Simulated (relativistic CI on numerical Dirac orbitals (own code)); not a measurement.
**What each ingredient does to the levels of Pa³¹⁺**

Base calculation: Dirac-Coulomb-Breit CI, separate exchange-only KLI orbitals for each configuration, model QED, unscaled Slater integrals.

Configurations in the expansion (outside the closed core [Ar] 3d10 4s2): 4p⁶4d¹⁰4f¹⁴, 4p⁶4d¹⁰4f¹³5s, 4p⁶4d¹⁰4f¹²5s², 4p⁶4d¹⁰4f¹³5p, 4p⁶4d¹⁰4f¹²5s5p, 4p⁶4d¹⁰4f¹²5p², 4p⁶4d¹⁰4f¹³5d, 4p⁶4d¹⁰4f¹²5s5d, 4p⁶4d⁹4f¹³5s², 4p⁶4d¹⁰4f¹²5p5d, 4p⁶4d⁹4f¹⁴5s, 4p⁶4d¹⁰4f¹³5f, 4p⁶4d⁹4f¹³5s5p, 4p⁶4d¹⁰4f¹³6s, 4p⁶4d¹⁰4f¹²5d², 4p⁶4d⁹4f¹⁴5p, 4p⁶4d¹⁰4f¹³6p, 4p⁶4d¹⁰4f¹³5g, 4p⁶4d⁹4f¹³5p², 4p⁶4d⁹4f¹³5s5d, 4p⁶4d¹⁰4f¹³6d, 4p⁵4d¹⁰4f¹³5s², 4p⁶4d⁸4f¹⁴5s², 4p⁶4d⁹4f¹⁴5d, 4p⁶4d⁹4f¹³5p5d, 4p⁶4d¹⁰4f¹³6f, 4p⁶4d¹⁰4f¹³7s, 4p⁵4d¹⁰4f¹³5s5p, 4p⁶4d⁸4f¹⁴5s5p, 4p⁶4d¹⁰4f¹³7p, 4p⁵4d¹⁰4f¹⁴5s, 4p⁶4d⁹4f¹³5d², 4p⁶4d⁹4f¹⁴5f, 4p⁵4d¹⁰4f¹³5p², 4p⁶4d⁸4f¹⁴5p², 4p⁶4d⁹4f¹⁴6s. Levels of other configurations are missing.

Variants: (1) configuration mixing switched off; (2) only the first 3 configurations. Shifts of the energy above 4p⁶4d¹⁰4f¹⁴ ¹S0, in eV, for the lowest level and the first level of each name with at least 55 % of one term (blank where a level changes its place among those of its configuration and J or its character, or is not in the variant):

```
               Level     Base    Δ(1)    Δ(2)
     4p⁶4d¹⁰4f¹⁴ ¹S0    0.000   0.000   0.000
  4p⁶4d¹⁰4f¹³5s ³F°4  143.817  +0.032  +0.046
  4p⁶4d¹⁰4f¹³5s ³F°2  154.400  +0.067  +0.081
   4p⁶4d¹⁰4f¹³5p ³D3  210.562  +0.112        
   4p⁶4d¹⁰4f¹³5p ³G3  221.309  -0.030        
   4p⁶4d¹⁰4f¹³5p ³G5  279.743  -0.010        
   4p⁶4d¹⁰4f¹³5p ³F4  282.922  -0.069        
   4p⁶4d¹⁰4f¹³5p ³D1  288.821  +0.235        
  4p⁶4d¹⁰4f¹²5s² ³H6  295.780  +1.364  +1.378
  4p⁶4d¹⁰4f¹²5s² ³F4  297.292  +1.569  +1.583
  4p⁶4d¹⁰4f¹²5s² ³H5  305.849  +1.355  +1.369
  4p⁶4d¹⁰4f¹²5s² ³F3  308.067  +1.544  +1.558
  4p⁶4d¹⁰4f¹²5s² ³P0  310.865  +2.148  +2.166
  4p⁶4d¹⁰4f¹²5s² ³P2  312.851  +1.745  +1.759
  4p⁶4d¹⁰4f¹²5s² ¹I6  314.649  +1.458  +1.471
  4p⁶4d¹⁰4f¹²5s² ³P1  316.227  +1.899  +1.913
  4p⁶4d¹⁰4f¹²5s² ³H4  317.351  +1.439  +1.453
  4p⁶4d¹⁰4f¹²5s² ¹S0  334.380  +2.484  +2.507
4p⁶4d¹⁰4f¹²5s5p ⁵D°1  374.215  +0.827
```

At this charge energies of transitions that change n are usually good to better than 1 %, and those within a shell (Δn = 0) to a few per cent.

Ionisation energy from the two ground configurations alone: base 1220.98 eV. The NIST ASD value (theoretical) is 1150 eV. The gap of more than 2 % comes from missing correlation, or from a tabulated value that is itself an estimate.

LS names give the leading component of a level, which can be under half, so a name can repeat, a term be missing and a line seem to break the LS rules.

Timing: 3 timed runs behind this needed 0.13 to 4.8 s of wall time each, on one thread (processor not recorded).
